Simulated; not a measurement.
`C[CH](F)[AlH2]` + `CBN` → `CB[NH][AlH2]` + `CCF` at 700 K and 1 bar (ligand exchange at the Al–C bond).

Gas-phase electronic energies from the program, PBE0-D4/def2-TZVP geometries. CCSD(T)/CBS is the MP2 limit (def2-TZVPP, def2-QZVPP) plus CCSD(T) − MP2 in def2-TZVPP, frozen cores. Each species was taken in one conformer, which may not be the lowest. Close contacts that the SMILES don't draw, and that count in the energies: H···Al 1.95 Å in `CB[NH][AlH2]`.

```
         species  CCSD(T)/CBS energy (Eh)  H − E (kJ/mol)  S (J/(mol·K))
`C[CH](F)[AlH2]`               -421.48707           254.6          435.8
           `CBN`               -121.21267           256.5          356.6
  `CB[NH][AlH2]`               -363.84182           285.9          436.2
           `CCF`               -178.90141           224.7          331.8
```

H − E and S are ideal-gas, rigid-rotor, harmonic terms from PBE0-D4/def2-TZVP, for one conformer and one mirror image of each species. 1 Eh = 2625.50 kJ/mol, R = 8.31446 J/(mol·K).

Q: By hand: ΔE, ΔH, ΔS and ΔG.

A: ΔE = (-363.84182) + (-178.90141) − (-421.48707) − (-121.21267) = -0.04349 Eh = -114.2 kJ/mol. Δ(H − E) = 285.9 + 224.7 − 254.6 − 256.5 = -0.5, so ΔH = -114.7 kJ/mol. ΔS = 436.2 + 331.8 − 435.8 − 356.6 = -24.4 J/(mol·K). ΔG = -114.7 − 700 × (-24.4)/1000 = -97.6 kJ/mol.

Q: By hand: the equilibrium constant, and the temperature at which ΔG would vanish if ΔH and ΔS stayed fixed.

A: log₁₀ K = −ΔG/(RT ln 10) = 7.3. ΔG = 0 at ΔH/ΔS = 4701 K, far beyond where these terms or the molecules hold.

ΔH outweighs TΔS. A doubt of 5 kJ/mol in ΔE shifts log₁₀ K by 0.4 here. Other conformers and mirror images would add mixing entropy, several J/(mol·K) or more a flexible species. These are equilibria of isolated gas molecules and say nothing of rates. Largest T1 diagnostic: 0.012 (customary marks: 0.02 for closed shells, 0.045 for open ones).

Wall-clock times of runs on species here (8 to 11 atoms): PBE0-D4/def2-TZVPP single point (4 runs), 1.6 to 3.6 s each; MP2/def2-QZVPP single point (4 runs), 10 to 28 s each; PBE0-D4/def2-TZVP relaxation (4 runs), 9.5 to 56 s each; CCSD(T)/def2-TZVPP single point (4 runs), 9.5 s to 6.8 min each; PBE0-D4/def2-TZVP vibrational analysis (4 runs), 30 s to 2.8 min each. They ran on 2 threads of Arm Neoverse V1 or Arm Neoverse V2 (where recorded). Some hosts were shared, and the program was a development build.
